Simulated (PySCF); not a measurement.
# Bh⁷²⁺: ionisation energy

Bh⁷²⁺ [Ar] 3d10 4s2 4p5 [4p1/2^2 4p3/2^3, M_J = 3/2] → Bh⁷³⁺ [Ar] 3d10 4s2 4p4 [4p1/2^2 4p3/2^2, M_J = 2], as a difference of total energies. Calculation: PySCF 2.14, in an even-tempered Gaussian basis (15 s from 15 bohr⁻², ratio 2.8; 14 p from 20 bohr⁻², ratio 2.8; 9 d from 35 bohr⁻², ratio 2.8; 4 f from 83 bohr⁻², ratio 3); the two-component X2C-1e Hamiltonian. Correlated levels: [Ne] frozen; the 70 highest virtual spinors dropped. "Screened" scales the spin-orbit matrix elements by Boettger's factors to mimic the two-electron term; Breit and QED terms are absent.

```json
{"method": "GHF (screened spin-orbit)", "ionisation energy (eV)": "5628.6"}
{"method": "GMP2 (screened spin-orbit)", "ionisation energy (eV)": "5630.1"}
```

Breit and QED terms and the two-electron picture change are absent.

The labels give the starting determinants; with spin-orbit coupling the two ends relaxed to ⟨J²⟩ = 3.75, ⟨L²⟩ = 2.38, ⟨S²⟩ = 1.13 and ⟨J²⟩ = 6.00, ⟨L²⟩ = 3.63, ⟨S²⟩ = 1.67.

For comparison: 5640 ± 70 eV (theoretical estimate listed by NIST; NIST Atomic Spectra Database, ionization energies).
